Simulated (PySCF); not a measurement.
## The terms of a Kohn-Sham energy

System: acetonitrile (C2H3N), triplet, geometry from GFN2-xTB (a higher spin typed on purpose: for a closed-shell molecule this is an excited state). Level: DF-SVWN5/d-aug-cc-pVDZ (PySCF). Sums are taken with unrounded values, so a last digit can differ.

Terms (Eh): nuclear repulsion 58.26250; one-electron energy (kinetic and electron-nucleus) -292.77831; Coulomb (Hartree) energy 120.63493; total -131.40087. The molecule has 22 electrons.

**Question.** Work out the exchange-correlation energy, any exact exchange included, and the exchange-correlation energy per electron.

**Answer.** The four terms add up to the total, so the missing one is -131.40087 - ((58.26250) + (-292.77831) + (120.63493)) = -17.51999 Eh. With 22 electrons the exchange-correlation energy is -0.796 Eh or -21.7 eV an electron, 13.3 % of the total energy.
